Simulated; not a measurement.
Reactions of CH$_{7}$OPSi, SMILES `OC[SiH2]P`.

Gas-phase electronic energies from the program, PBE0-D4/def2-TZVP geometries. CCSD(T)/CBS is the MP2 limit (def2-TZVPP, def2-QZVPP) plus CCSD(T) − MP2 in def2-TZVPP, frozen cores. This one scheme is used for every species. Functionals use def2-TZVPP. For Se outer-core shells are correlated without core-valence functions, which leaves a few kJ/mol of doubt a bond. Scalar relativity is left out up to krypton. Each species was taken in one conformer, which may not be the lowest.

| reaction | r2SCAN-D4 (eV) | HF/CBS(def2) (eV) | CCSD(T)/CBS(def2) (eV) |
| --- | --- | --- | --- |
| `OC[SiH2]P` + H–F → `OC[SiH2]F` + PH₃ | -1.15 | -1.54 | -1.13 |
| `OC[SiH2]P` + H₂S → `OC[SiH2]S` + PH₃ | -0.40 | -0.55 | -0.42 |
| `OC[SiH2]P` → `CO[SiH2]P` | -1.08 | -1.32 | -1.10 |
| `OC[SiH2]P` + HCl → `P[SiH2]Cl` + CH₃OH | -1.13 | -1.35 | -1.14 |
| `OC[SiH2]P` → `C[SiH](O)P` | -2.16 | -2.21 | -2.18 |
| `OC[SiH2]P` + `C#COC[SiH3]` → `C#C[SiH2]P` + `OCOC[SiH3]` | -1.02 | -1.18 | -1.13 |
| `OC[SiH2]P` + H₂Se → `P[SiH2][SeH]` + CH₃OH | -0.81 | -0.90 | -0.84 |
| `OC[SiH2]P` + `C#C[SiH2]C[SiH3]` → `C#C[SiH2]CO` + `[SiH3]C[SiH2]P` | -0.02 | -0.01 | -0.02 |
| `OC[SiH2]P` + `C[SiH2]O` → `C[SiH2]OCO` + `[SiH3]P` | 0.26 | 0.07 | 0.29 |
| `OC[SiH2]P` + `CNN` → `CNP` + `N[SiH2]CO` | -1.66 | -1.90 | -1.74 |

Largest T1 diagnostic: 0.014, for `C#C[SiH2]P`.

Wall-clock times of runs on species here (2 to 13 atoms): PBE0-D4/def2-TZVPP single point (25 runs), 0.15 to 4.7 s each; PBE0-D4/def2-TZVP vibrational analysis (20 runs), 1.2 s to 3.1 min each. They ran on 2 to 4 threads of various AMD EPYC, Arm Neoverse and Intel Xeon processors (where recorded). Some hosts were shared, so the times are rough. The program was a development build.
